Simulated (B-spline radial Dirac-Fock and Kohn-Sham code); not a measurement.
Ionisation of each subshell: Bk

System: the Bk atom, configuration 1s2 2s2 2p6 3s2 3p6 3d10 4s2 4p6 4d10 4f14 5s2 5p6 5d10 5f9 6s2 6p6 6d2 (not the ground configuration); nuclear rms radius 5.8153 fm (A = 247).

Input file task.json (cfg lists n, l and occupation; rrms is the nuclear radius in fm):

```json
{"items": [{
  "Z": 97,
  "q": 0,
  "cfg": [[1, 0, 2], [2, 0, 2], [2, 1, 6], [3, 0, 2], [3, 1, 6], [3, 2, 10], [4, 0, 2], [4, 1, 6], [4, 2, 10], [4, 3, 14], [5, 0, 2], [5, 1, 6], [5, 2, 10], [5, 3, 9], [6, 0, 2], [6, 1, 6], [6, 2, 2]],
  "A": 247,
  "rrms": 5.8153,
  "do": ["binding"]
}]}
```

Run with: `python xray_run.py task.json out`

Level of theory: Dirac-Fock (average of configuration) total-energy differences with a finite nucleus, the Breit interaction including its frequency dependence, and self-energy and vacuum-polarisation corrections; an atomic code on a B-spline grid. Electron correlation is not included. Energies are counted from the vacuum level.

All terms are in eV, carry their sign (relaxation lowers the binding energy) and add up to the binding energy; ⟨r⟩ is the mean radius of the orbital in the initial state.

```
subshell  −ε (Koopmans)  relaxation    Gaunt  retardation  self-energy  vacuum polarisation  binding energy  ⟨r⟩ (bohr)
      1s       132554.3     -114.36  -640.71        62.34      -424.91               115.02        131551.7       0.013
      2s        25465.9      -70.47   -80.21         6.37       -72.14                19.01         25268.5       0.052
   2p1/2        24577.3      -76.68  -134.58        12.24        -8.33                 2.72         24372.6       0.042
   2p3/2        19575.7      -69.50   -82.74        20.32        -6.74                -0.54         19436.6       0.053
      3s         6625.9      -42.42   -16.30         1.33       -16.99                 4.49          6556.0       0.136
   3p1/2         6220.6      -44.17   -27.14         1.98        -2.43                 0.72          6149.6       0.127
   3p3/2         5041.3      -40.17   -16.17         4.19        -1.85                -0.17          4987.1       0.147
   3d3/2         4411.4      -44.10   -12.10         1.22         1.00                -0.19          4357.3       0.126
   3d5/2         4181.3      -42.83    -8.54         1.33         0.42                -0.17          4131.6       0.132
      4s         1786.7      -22.67    -3.88         0.32        -4.63                 1.23          1757.1       0.293
   4p1/2         1599.7      -22.90    -6.55         0.45        -0.59                 0.19          1570.4       0.291
   4p3/2         1280.3      -20.78    -3.51         1.03        -0.44                -0.05          1256.6       0.328
   4d3/2          984.5      -21.17    -2.09         0.18         0.29                -0.06           961.6       0.322
   4d5/2          926.5      -20.56    -1.23         0.21         0.15                -0.05           905.0       0.333
   4f5/2          536.4      -21.68    -0.04        -0.10         0.26                -0.04           514.8       0.318
   4f7/2          520.8      -21.33     0.36        -0.09         0.20                -0.04           499.9       0.324
      5s          420.6      -11.78    -0.91         0.07        -1.20                 0.32           407.1       0.606
   5p1/2          342.9      -11.41    -1.48         0.09        -0.13                 0.05           330.1       0.627
   5p3/2          263.3      -10.14    -0.71         0.24        -0.09                -0.02           252.5       0.704
   5d3/2          146.7       -9.17    -0.28         0.02         0.07                -0.01           137.3       0.778
   5d5/2          134.4       -8.77    -0.10         0.03         0.04                -0.01           125.6       0.806
      5f           9.79       -5.65     0.11        -0.02         0.03                 0.00            4.25       1.245
      6s          64.83       -4.54    -0.17         0.01        -0.25                 0.07           59.94       1.359
   6p1/2          39.99       -3.97    -0.23         0.01        -0.03                 0.01           35.78       1.505
   6p3/2          26.61       -3.13    -0.09         0.03        -0.01                 0.00           23.41       1.774
      6d           2.72       -0.51     0.00         0.00         0.00                 0.00            2.20       4.528
```

For the deepest level, K (1s), the Breit terms make up -0.440 % of the binding energy, QED -0.236 % and orbital relaxation -0.087 %.

Spin-orbit splittings: 2p 4936.1 eV, 3p 1162.5 eV, 3d 225.7 eV, 4p 313.8 eV, 4d 56.60 eV, 4f 14.89 eV, 5p 77.52 eV, 5d 11.70 eV.

Values without a named source are computed, but for edge energies of neutral atoms, which are taken from tables.
